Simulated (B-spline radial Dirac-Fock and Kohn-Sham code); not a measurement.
# Relativistic shifts of the levels of Rn

System: atomic radon, configuration [Xe] 4f14 5d10 6s2 6p6.

Both columns are ΔSCF binding energies of the configuration average from a radial finite-basis atomic code: non-relativistic Hartree-Fock with a point nucleus, and Dirac-Fock with a finite nucleus and the Coulomb interaction alone, averaged over the two j levels with weights 2j+1.

```
shell  Hartree-Fock (eV)  Dirac-Fock (eV)  shift (eV)  shift (%)
   1s            87816.2          98979.7   +11163.49     +12.71
   2s            15100.9          18138.7    +3037.87     +20.12
   2p            14546.3          15580.1    +1033.81      +7.11
   3s             3736.5           4505.6     +769.11     +20.58
   3p             3470.0           3761.0     +290.96      +8.39
   3d             2977.7           2948.9      -28.84      -0.97
   4s              909.5           1108.6     +199.12     +21.89
   4p              789.0            858.5      +69.51      +8.81
   4d              566.9            554.3      -12.57      -2.22
   4f              261.0            232.0      -28.93     -11.08
   5s              182.8            223.0      +40.16     +21.96
   5p              137.4            146.9       +9.51      +6.92
   5d              59.20            52.75       -6.46     -10.91
   6s              22.95            28.08       +5.13     +22.35
   6p              10.98            11.14       +0.16      +1.50
```

Relativity binds 1s, 2s, 2p, 3s, 3p, 4s, 4p, 5s, 5p, 6s, 6p more strongly, among those listed most of all 6s in relative terms, and 3d, 4d, 4f, 5d more weakly, because the contracted s and p shells screen the nucleus better.

Values without a named source are computed, but for edge energies of neutral atoms, which are taken from tables.
